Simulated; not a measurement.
Reactions of dimethylcadmium (`[CH3][Cd][CH3]`).

Computed with an electronic-structure code on PBE0-D4/def2-TZVP structures; ΔE is electronic, products minus reactants. CCSD(T)/CBS is the MP2 limit (def2-TZVPP, def2-QZVPP) plus CCSD(T) − MP2 in def2-TZVPP, frozen cores. Double bonds are as drawn, so ΔE can hold a change between cis and trans. def2 core potentials past Kr. For Cd, In, Zr outer-core shells are correlated without core-valence functions, which leaves a few kJ/mol of doubt a bond. Each species was taken in one conformer, which may not be the lowest.

Q: Order these by ΔE at CCSD(T)/CBS, lowest first. (Best estimate.)
A. `[CH3][Cd][CH3]` + `[OH][Zr]([OH])([OH])[SH]` → `[CH3][Cd][SH]` + `[CH3][Zr]([OH])([OH])[OH]`
B. `[CH3][Cd][CH3]` + `N/C=C(\O)F` → `[CH3][Cd][OH]` + `C/C(F)=C/N`
C. `[CH3][Cd][CH3]` + `C[O][In]([NH2])[SH]` → `[CH3][Cd][NH2]` + `C[O][In]([CH3])[SH]`

A: B (-0.86 eV), C (+0.03 eV), A (+0.18 eV).

Largest T1 diagnostic: 0.017, for `[OH][Zr]([OH])([OH])[SH]`.

Wall-clock times of runs on species here: PBE0-D4/def2-TZVP vibrational analysis (9 runs), 28 s to 6.7 min each. They ran on 2 to 4 threads of various AMD EPYC and Arm Neoverse processors (where recorded), plus one NVIDIA H100 GPU for one of the runs. Some shared hosts and GPUs; development build.
